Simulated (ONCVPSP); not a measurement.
Plane-wave convergence, ONCV potential for scandium

scandium (Sc), optimised norm-conserving Vanderbilt (ONCV), made with ONCVPSP 4.0.1 (PBE, scalar-relativistic). Core [Ne] 3s2, reference 3p6 3d1 4s2. Waves: 4s: rc 3.20 bohr, ncon 4, nbas 7, qcut 1.7 1/bohr, 2 projectors, debl 3.9 Ha; 3p: rc 1.75 bohr, ncon 4, nbas 7, qcut 7.3 1/bohr, 2 projectors, debl 2.3 Ha; 3d: rc 2.15 bohr, ncon 5, nbas 10, qcut 7.6 1/bohr, 3 projectors, debl 3.5 Ha. Local part: polynomial inside 1.55 bohr (lpopt 5, dvloc0 4 Ha). Core correction: Teter function fitted to the true core (icmod 2), fcfact 0.5.

Problem. For each optimised wave give the share of its norm inside rc, the residual kinetic energy above qcut (Ha) and the cutoffs (Ha) for errors of 10, 1, 0.1 and 0.01 mHa per electron.

Solution.

| wave | norm inside rc | residual KE | 10 mHa | 1 mHa | 0.1 mHa | 0.01 mHa |
| --- | --- | --- | --- | --- | --- | --- |
| 4s | 0.395 | 4.1e-03 | 0.9 | 3.8 | 10.3 | 12.4 |
| s projector 2 | 0.158 | 1.0e+00 | 12.7 | 16.7 | 20.4 | 27.4 |
| 3p | 0.888 | 7.9e-07 | 13.1 | 17.3 | 20.9 | 23.7 |
| p projector 2 | 0.086 | 3.8e-07 | 11.3 | 15.8 | 19.6 | 22.8 |
| 3d | 0.696 | 2.6e-06 | 17.6 | 21.5 | 24.8 | 27.2 |
| d projector 2 | 0.188 | 1.8e-04 | 21.9 | 26.0 | 35.2 | 95.1 |
| d projector 3 | 0.166 | 4.7e-03 | 27.3 | 42.8 | 113.1 | 125.5 |

The occupied waves need 22 Ha and 25 Ha for 1 and 0.1 mHa. Note: no bound ghost flagged; GHOST(+) flagged for s at 96.0 eV. 1 of 4 tests not solved or not reliable.

Timing: the ONCVPSP run behind this needed 4.9 s of wall time on one thread (processor not recorded).
